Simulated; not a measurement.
Reactions of AsH₄NS, SMILES `N[AsH]S`.

Computed with an electronic-structure code on PBE0-D4/def2-TZVP structures; ΔE is electronic, products minus reactants. CCSD(T)/CBS adds triple-zeta CCSD(T) − MP2 to the extrapolated MP2 energy (def2 sets, frozen cores). This one scheme is used for every species. Functionals use def2-TZVPP. For As, Br outer-core shells are correlated without core-valence functions, which leaves a few kJ/mol of doubt a bond. Scalar relativity is left out up to krypton. One conformer a species, not always the lowest.

| reaction | CCSD(T)/CBS(def2) (eV) |
| --- | --- |
| `N[AsH]S` + `CNCOC` → `CN[AsH]N` + `COCS` | 0.55 |
| `N[AsH]S` + `NBCl` → `N[AsH2]` + `NB(S)Cl` | -0.19 |
| `N[AsH]S` + `CN(C)B(O)F` → `N[AsH]O` + `CN(C)B(F)S` | ? |
| `N[AsH]S` + H₂ → `N[AsH2]` + H₂S | 0.13 |
| `N[AsH]S` + `CCB(S)Br` → `CC[AsH]N` + `SB(S)Br` | -0.10 |
| `N[AsH]S` + `O=C[SiH2][SiH2][SiH3]` → `[SiH3][SiH2][AsH]S` + `N[SiH2]C=O` | -1.06 |
| `N[AsH]S` + `[BH2][Al]([NH2])[NH2]` → `B[AsH]N` + `[NH2][Al]([NH2])[SH]` | ? |

Task: Fill in the missing values. (Best estimate.)

Result: Computed: `N[AsH]S` + `CN(C)B(O)F` → `N[AsH]O` + `CN(C)B(F)S`: +0.73 eV; `N[AsH]S` + `[BH2][Al]([NH2])[NH2]` → `B[AsH]N` + `[NH2][Al]([NH2])[SH]`: -1.38 eV.

Largest T1 diagnostic: 0.016, for `O=C[SiH2][SiH2][SiH3]`.

Wall times of runs on species here: PBE0-D4/def2-TZVP vibrational analysis (16 runs), 0.15 s to 3.9 min each. They ran on 2 to 4 threads of various AMD EPYC, Arm Neoverse and Intel Xeon processors (where recorded), plus one NVIDIA H100 GPU for one of the runs. Some shared hosts and GPUs; development build.
